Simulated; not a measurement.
Results of a calculation; reference values are marked as such.
Problem. Valence configurations of Bh II (all share [Rn]). Code: a radial shooting solver on a logarithmic mesh with Libxc functionals. Model: Dirac Kohn-Sham, PBEsol, spin-unpolarised, spherical densities, finite nucleus; open shells fill j = l - 1/2 first; Fermi nuclear charge, rms radius 5.97 fm (estimated from 0.836 A^(1/3) + 0.57 fm). Order these by energy: 5f12 6d6 7s2; 5f14 6d4.5 7s1.5; 5f14 6d4 7s2; 5f14 6d4 7s1 7p1; 5f14 6d3 7s2 7p1; 5f12 6d5 7s2 7p1; 5f14 6d4 7s1.5 7p0.5; 5f13.5 6d4.5 7s2; 5f14 6d3 7s1 7p2; 5f13 6d4 7s2 7p1.

Solution. From the lowest, in eV above it: 5f14 6d4 7s2 0.000; 5f14 6d4.5 7s1.5 1.466; 5f14 6d4 7s1.5 7p0.5 2.918; 5f14 6d3 7s2 7p1 5.303; 5f14 6d4 7s1 7p1 5.862; 5f14 6d3 7s1 7p2 11.500; 5f13.5 6d4.5 7s2 15.840; 5f13 6d4 7s2 7p1 37.171; 5f12 6d6 7s2 70.519; 5f12 6d5 7s2 7p1 75.776. NIST lists [Rn] 5f14 6d4 7s2 as the ground configuration; this level of theory agrees among the configurations tried. The energies are those of spherical spin-averaged densities, not of single terms.

Time and hardware: 10 timed runs behind this took 0.27 to 0.29 s of wall time each (median 0.28 s), on one thread (processor not recorded).
